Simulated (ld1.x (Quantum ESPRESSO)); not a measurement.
uranium (U): excitation energies, all-electron against PAW

ld1.x (Quantum ESPRESSO) 7.5 input, shortened:

```
&input
   title='U', zed=92., rel=1, dft='BLYP', iswitch=3,
   config='[Rn] 5f3 6d1 7s2 7p0'
 /
 &inputp
   pseudotype=3, lpaw=.true., tm=.true., lloc=-2, rcloc=3.85,
   nlcc=.true., new_core_ps=.true.,
   which_augfun='PSQ', rmatch_augfun_nc=.true.
 /
8
6S  1  0   2.00   0.00  2.00  2.15  0.0
7S  2  0   2.00   0.00  2.00  2.15  0.0
6P  2  1   6.00   0.00  2.55  2.85  0.0
7P  3  1   0.00   0.00  2.55  2.85  0.0
6D  3  2   1.00   0.00  4.05  4.35  0.0
6D  3  2   0.00   2.30  4.05  4.35  0.0
5F  4  3   3.00   0.00  1.15  1.30  0.0
5F  4  3   0.00   0.15  1.15  1.30  0.0
 &test
   configts(1)='5f3 6s2 6p6 6d1 7s2 7p0'
 /
```

Energies are relative to the spin-unpolarised reference configuration 5f3 6s2 6p6 6d1 7s2 7p0; without spin polarisation the order of configurations can differ from experiment. Not all tests gave a result: test run stopped at test 5 of 7 (negative rho).

Give the all-electron excitation energy and the error of the potential for: 5f3 6s2 6p6 6d1 7s1 7p0; 5f3 6s2 6p6 6d1 7s0 7p0; 5f3 6s2 6p6 6d0 7s0 7p0; 5f2 6s2 6p6 6d2 7s2 7p0.

```tsv
valence configuration	charge	ΔE all-electron (eV)	error AE − PS (meV)
5f3 6s2 6p6 6d1 7s1 7p0	+1	6.624	-3.8
5f3 6s2 6p6 6d1 7s0 7p0	+2	18.733	-10
5f3 6s2 6p6 6d0 7s0 7p0	+3	36.854	-15
5f2 6s2 6p6 6d2 7s2 7p0	0	2.089	+15
```

Levels in the configuration 5f2 6s2 6p6 6d2 7s2 7p0:

```
level  all-electron (eV)  pseudo (eV)
   5f             -6.110       -6.164
   6s            -50.458      -50.506
   6p            -25.086      -25.096
   6d             -2.920       -2.906
   7s             -4.443       -4.436
```

The run behind this needed 3.1 s of wall time on one thread (processor not recorded).
